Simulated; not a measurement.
Calculated with an electronic-structure code (gas phase, PBE0-D4/def2-TZVP geometries, no zero-point term in ΔE). CBS: MP2 limit from def2 TZ/QZ plus the TZ coupled-cluster correction, frozen cores. This one scheme is used for every species. For As outer-core shells are correlated without core-valence functions, which leaves a few kJ/mol of doubt a bond. Scalar relativity is left out up to krypton. Each species was taken in one conformer, which may not be the lowest.

Consider the formal exchange of groups at the As–C bond: `C[AsH]C[SiH3]` + SiH₄ → `C[AsH][SiH3]` + `C[SiH3]`.

```tsv
level	ΔE (kJ/mol)
HF/def2-SVP	-53.5
CCSD(T)/def2-SVP	-49.4
CCSD/def2-TZVPP	-48.0
HF/def2-QZVPP	-51.2
```

Question: What does CCSD(T)/CBS give? (Best estimate.)

Answer: the program gave: -51.4 kJ/mol. The listed levels differ from it by -2.1, 2.0, 3.4, 0.2 kJ/mol.

Largest T1 diagnostic among the species: 0.011.

Leaving LDA and LC-ωPBE aside and taking each functional with its dispersion term where it has one, the values, not all of them listed here, spread over 8.0 kJ/mol, from PBE-D4 to ωB97X-V. In def2-TZVPP, CCSD(T) changes the Hartree–Fock value by +4.3 kJ/mol (the triples alone add +0.7 kJ/mol) and MP2 changes it by +5.6 kJ/mol. The D4 term adds +3.7 kJ/mol with B3LYP and +2.1 kJ/mol with PBE0; it sums over pairs of atoms, weighted by their polarisabilities, and B3LYP, whose exchange is more repulsive, gets the larger term.

B3LYP here is the variant with VWN-RPA as its local correlation; programs differ in this.

CCSD(T)/CBS has its own doubt, a few kJ/mol and more with outer-core shells, so smaller differences from it don't rank the levels.

Wall times of runs on species here (5 to 13 atoms): PBE-D4/def2-TZVPP single point (4 runs), 0.6 to 4.3 s each on 2 to 4 threads; LC-wPBE/def2-TZVPP single point (3 runs), 0.75 to 4.4 s each on 4 threads; CCSD(T)/def2-QZVPP single point, 12 s on 2 threads; PBE0-D4/def2-TZVP vibrational analysis (4 runs), 9 s to 3.7 min each on 2 to 4 threads. They ran on Arm Neoverse V2 or virtual AMD Turin (where recorded). Some hosts were shared, and the program was a development build.
